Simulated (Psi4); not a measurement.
CdCl, charge +1, singlet, geometry from GFN2-xTB (such geometries of metal compounds can be far from the true shape) (core potentials on Cd).

Psi4 was given this input:
```
memory 2 GB

molecule mol {
1 1
Cd   -0.000000   -0.000000   -0.577064
Cl    0.000000    0.000000    1.629358
}

set {
  basis def2-svp
  reference rks
}

energy('pbe0')
print_variables()
```

### Question
What nuclear repulsion energy does PBE0/def2-SVP in Psi4 1.11 give?

### Answer
81.5439 Eh

### Question
What is the computed total energy (PBE0/def2-SVP)?

### Answer
-627.325427 Ha

### Question
What is the computed number of basis functions (PBE0/def2-SVP)?

### Answer
49
